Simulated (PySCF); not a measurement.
Bonds: Te1-F2 2.008 Å, Te1-F3 2.007 Å, Te1-C4 2.118 Å, Te1-C8 2.118 Å. C4 carries H5, H6, H7; C8 carries H9, H10, H11.

Geometry: PBE0-D3(BJ)/def2-SVP; GIAO shifts from PySCF 2.14.0 with density-fitted response routines, gas phase, scalar relativity only through the core potential, averaged over equivalent atoms.

At PBE0/pcSseg-1 (def2-TZVP on Te) (148 basis functions, 14 s wall time on 1 thread of an Arm Neoverse V1, shared host):
| atoms | δ (ppm) |
| --- | --- |
| F2/F3 | -80.3 |
| C4/C8 | 32.3 |
| H5/H6/H7/H9/H10/H11 | 2.34 |

References, each an isolated molecule treated in the same way: ¹⁹F (177.25 ppm) vs CFCl3; TMS for ¹³C (184.41 ppm), ¹H (31.27 ppm).

Q: Estimate the result of repeating the calculation with B3LYP/pcSseg-1 (def2-TZVP on Te).

A: 
```json
{"atoms": "F2/F3", "δ at B3LYP/pcSseg-1 (def2-TZVP on Te)": "-78.6", "change": "+1.7"}
{"atoms": "C4/C8", "δ at B3LYP/pcSseg-1 (def2-TZVP on Te)": "34.3", "change": "+2.0"}
{"atoms": "H5/H6/H7/H9/H10/H11", "δ at B3LYP/pcSseg-1 (def2-TZVP on Te)": "2.33", "change": "-0.01"}
```

References, each an isolated molecule treated in the same way: CFCl3 for ¹⁹F (σ = 171.94 ppm); ¹³C (σ = 179.24 ppm) and ¹H (σ = 31.38 ppm) against TMS.

The largest change is at C4/C8 (carbon bonded to Te, 3 H). Cost: 148 basis functions, 14 s wall time on 1 thread of an Arm Neoverse V1, shared host.

Te is described by an effective core potential, so it has no shielding of its own here; spin–orbit effects on the atoms bonded to it, which can be large, are absent, and the values of these neighbours are rough. Unscaled 19F shifts against computed CFCl3 carry errors that often reach 10 to 50 ppm.
